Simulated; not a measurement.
The radon ion Rn4+, 82 electrons, occupied as [Hg] 6p2 (the NIST ground configuration). Calculated with a radial shooting solver on a logarithmic mesh with Libxc functionals: scalar-relativistic Kohn-Sham, PBE, spin-unpolarised, spherical densities, finite nucleus; Fermi nuclear charge, rms radius 5.6915 fm.

Unscreened Slater integrals over Kohn-Sham orbitals (eV).

\begin{tabular}{lr}
integral & value \\ \hline
F0(6p,6p) & 11.716 \\
F2(6p,6p) & 6.4728 \\
F0(6p,6s) & 12.663 \\
G1(6p,6s) & 8.0533 \\
F0(6p,5d) & 14.168 \\
F2(6p,5d) & 4.8679 \\
G1(6p,5d) & 1.6618 \\
G3(6p,5d) & 1.5256 \\
F0(6p,5p) & 14.553 \\
F2(6p,5p) & 4.0236 \\
G0(6p,5p) & 0.71355 \\
G2(6p,5p) & 0.98244 \\
F0(6s,6s) & 14.030 \\
F0(6s,5d) & 16.438 \\
G2(6s,5d) & 3.1821 \\
F0(6s,5p) & 17.025 \\
G1(6s,5p) & 1.4662 \\
F0(5d,5d) & 22.999 \\
F2(5d,5d) & 12.180 \\
F4(5d,5d) & 8.2322 \\
F0(5d,5p) & 25.119 \\
F2(5d,5p) & 12.991 \\
G1(5d,5p) & 16.043 \\
G3(5d,5p) & 10.067 \\
F0(5p,5p) & 28.111 \\
F2(5p,5p) & 15.196 \\
\end{tabular}

Derived for the open shells (J is the average intra-shell exchange parameter used in DFT+U). 6p: J = F2/5 = 1.295 eV.

Cost: the run behind this needed 0.2 s (wall time) on one thread (processor not recorded).
